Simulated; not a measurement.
Consider the formal exchange of groups at the Nb–C bond: `[CH3][Nb](=[NH])([F])[F]` + `CC(N)CN` → `[NH]=[Nb]([NH2])([F])[F]` + `CCC(C)N`.

Isolated molecules relaxed with PBE0-D4/def2-TZVP; ΔE leaves out vibrations. CCSD(T)/CBS adds triple-zeta CCSD(T) − MP2 to the extrapolated MP2 energy (def2 sets, frozen cores). DFT in def2-TZVPP. def2 core potentials past Kr. For Nb outer-core shells are correlated without core-valence functions, which leaves a few kJ/mol of doubt a bond. Each species was taken in one conformer, which may not be the lowest.

`[CH3][Nb](=[NH])([F])[F]`:

Cartesian coordinates in Å:
```
C 0.402 0.851 -0.964
Nb -0.651 -0.516 0.302
N 0.506 -0.826 1.558
F -2.145 0.363 1.009
F -0.983 -2.083 -0.666
H 0.681 1.753 -0.412
H -0.239 1.131 -1.809
H 1.319 0.394 -1.346
H 1.111 -1.066 2.329
```

`CC(N)CN`:

Z-matrix (Å, degrees):
```
C
C 1 1.516
H 1 1.094 2 111.0
H 1 1.093 2 110.9 3 -119.7
H 1 1.093 2 110.7 3 119.5
N 2 1.459 1 109.2 3 -62.2
C 2 1.532 1 112.4 3 177.7
H 2 1.103 1 107.9 3 60.1
H 6 1.013 2 110.7 1 169.5
H 6 1.012 2 111.0 1 50.6
N 7 1.449 2 116.1 1 60.9
H 7 1.097 2 107.9 1 -177.4
H 7 1.094 2 109.1 1 -62.6
H 11 1.012 7 110.6 2 -72.1
H 11 1.015 7 108.6 2 44.8
```

`[NH]=[Nb]([NH2])([F])[F]`:

```xyz
8

N     0.401   -0.551   -1.525
Nb   -0.617   -0.091   -0.193
N     0.667    0.456    1.174
F    -1.736    1.345   -0.670
F    -1.644   -1.553    0.402
H     0.873   -0.847   -2.366
H     1.671    0.456    1.089
H     0.385    0.785    2.089
```

`CCC(C)N`:

```xyz
16

C     0.725   -1.676    0.778
C     0.595   -0.167    0.680
C    -0.574    0.304   -0.188
C    -0.690    1.817   -0.164
N    -0.525   -0.138   -1.575
H     0.925   -2.130   -0.197
H     1.547   -1.962    1.438
H    -0.190   -2.126    1.174
H     1.521    0.263    0.277
H     0.475    0.253    1.685
H    -1.495   -0.117    0.238
H     0.207    2.276   -0.592
H    -0.798    2.190    0.857
H    -1.549    2.144   -0.752
H     0.312    0.219   -2.024
H    -0.484   -1.148   -1.634
```

(1) Is it downhill or uphill in electronic energy at CCSD(T)/CBS, and by how much? (Estimate.)

(2) What do these levels give: LDA (SPW92), ωB97X-V, B2PLYP, r2SCAN, PBE0, CAM-B3LYP, LC-ωPBE, HF/def2-TZVPP, MP2/def2-TZVPP, SCS-MP2/def2-TZVPP, CCSD/def2-TZVPP, CCSD(T)/def2-TZVPP? (An estimate is asked.)

Largest T1 diagnostic among the species: 0.020, so the coupled-cluster value is less sure than usual.

Results:

(1) Computed: Downhill: ΔE = -31.0 kcal/mol.

(2) Computed: LDA (SPW92) -30.3, ωB97X-V -30.6, B2PLYP -31.5, r2SCAN -30.9, PBE0 -30.1, CAM-B3LYP -31.4, LC-ωPBE -30.8, HF/def2-TZVPP -31.0, MP2/def2-TZVPP -31.8, SCS-MP2/def2-TZVPP -31.5, CCSD/def2-TZVPP -30.4, CCSD(T)/def2-TZVPP -30.6 kcal/mol.

Leaving LDA and LC-ωPBE aside and taking each functional with its dispersion term where it has one, the values, not all of them listed here, spread over 1.4 kcal/mol, from B2PLYP to PBE-D4. At CCSD(T), def2-SVP lies −1.0 kcal/mol from the extrapolated value and def2-TZVPP +0.4 kcal/mol.

Wall-clock times of runs on species here (8 to 16 atoms): PBE-D4/def2-TZVPP single point (4 runs), 1.6 to 3.7 s each; PBE0-D4/def2-TZVPP single point (4 runs), 1.8 to 3.7 s each; wB97X-V/def2-TZVPP single point (4 runs), 4.2 to 10 s each; CCSD(T)/def2-SVP single point (4 runs), 3.2 to 13 s each; PBE0-D4/def2-TZVP vibrational analysis (4 runs), 72 s to 4 min each; CCSD(T)/def2-TZVPP single point (4 runs), 2.5 to 11 min each. They ran on 4 threads of various Arm Neoverse and Intel Xeon processors. The hosts were shared, and the program was a development build.
